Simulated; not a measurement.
Consider the cleavage of the Si–B bond: `[SiH3][BH][GaH2]` + `CCN` → `CCN[SiH3]` + `[BH2][GaH2]`.

Computed with an electronic-structure code on PBE0-D4/def2-TZVP structures; ΔE is electronic, products minus reactants. CBS: MP2 limit from def2 TZ/QZ plus the TZ coupled-cluster correction, frozen cores. Functionals use def2-TZVPP. For Ga outer-core shells are correlated without core-valence functions, which leaves a few kJ/mol of doubt a bond. Scalar relativity is left out up to krypton. Each species was taken in one conformer, which may not be the lowest.

```csv
level,ΔE (kJ/mol)
BHLYP,-57.5
RPA@PBE/def2-TZVPP,-50.5
HF/def2-TZVPP,-66.0
CCSD/def2-TZVPP,-51.4
```

Q: What does CCSD(T)/CBS give? (Best estimate.)

A: the program gave: -49.7 kJ/mol. The listed levels differ from it by -7.8, -0.8, -16.3, -1.7 kJ/mol.

Largest T1 diagnostic among the species: 0.015.

From PBE to PBE0 (25 % exact exchange), in def2-TZVPP and without D4, ΔE moves by −7.0 kJ/mol. In def2-TZVPP, CCSD(T) changes the Hartree–Fock value by +16.7 kJ/mol (the triples alone add +2.1 kJ/mol) and MP2 changes it by +7.6 kJ/mol.

CCSD(T)/CBS has its own doubt, a few kJ/mol and more with outer-core shells, so smaller differences from it don't rank the levels.

Wall times of runs on species here (6 to 13 atoms): PBE0-D4/def2-TZVPP single point (4 runs), 1.2 to 10 s each; PBE0-D4/def2-TZVP vibrational analysis (4 runs), 33 s to 5 min each. They ran on 2 to 4 threads of various AMD EPYC and Arm Neoverse processors (where recorded). Some hosts were shared, so the times are rough. The program was a development build.
